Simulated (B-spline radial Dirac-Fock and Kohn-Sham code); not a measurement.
## Scattering functions of Eu²⁰⁺

System: Eu²⁰⁺ in the configuration 1s2 2s2 2p6 3s2 3p6 3d10 4s2 4p6 4d7.

Model: configuration-average Dirac-Fock orbitals. Program: a radial B-spline solver. f₀ is the Fourier transform of the spherical electron density, S the Waller-Hartree incoherent function, and s = sin θ/λ. The electron scattering factor follows from the Mott-Bethe formula f_e = 0.023934 Å⁻¹·(Z − f₀)/s².

| s (Å⁻¹) | f₀ | S | f_e (Å) |
| --- | --- | --- | --- |
| 0 | 43.000 | 0.000 | – |
| 0.07 | 42.758 | 0.208 | 98.870 |
| 0.09 | 42.602 | 0.342 | 60.272 |
| 0.11 | 42.408 | 0.508 | 40.732 |
| 0.14 | 42.048 | 0.812 | 25.585 |
| 0.17 | 41.609 | 1.179 | 17.715 |
| 0.22 | 40.715 | 1.915 | 11.020 |
| 0.27 | 39.641 | 2.778 | 7.669 |
| 0.34 | 37.889 | 4.137 | 5.199 |
| 0.43 | 35.342 | 6.025 | 3.580 |
| 0.54 | 32.033 | 8.364 | 2.542 |
| 0.67 | 28.224 | 10.997 | 1.854 |
| 0.84 | 23.921 | 14.132 | 1.326 |
| 1.06 | 19.833 | 17.698 | 0.920 |
| 1.32 | 16.694 | 21.197 | 0.636 |
| 1.65 | 13.907 | 24.584 | 0.432 |
| 2.07 | 10.888 | 27.771 | 0.291 |
| 2.59 | 7.934 | 30.770 | 0.196 |
| 3.25 | 5.830 | 33.592 | 0.130 |
| 4.06 | 4.690 | 36.050 | 0.085 |
| 5.09 | 3.737 | 38.165 | 0.055 |
| 6.37 | 2.694 | 39.780 | 0.036 |
| 7.98 | 1.834 | 40.877 | 0.023 |

f₀ starts at the number of electrons, 43, and has fallen to half at s ≈ 0.97 Å⁻¹. The sum of ⟨r²⟩ over the electrons is 6.723 bohr². For an ion f_e diverges as s goes to zero, because of the net charge.

Values without a named source are computed, but for edge energies of neutral atoms, which are taken from tables.
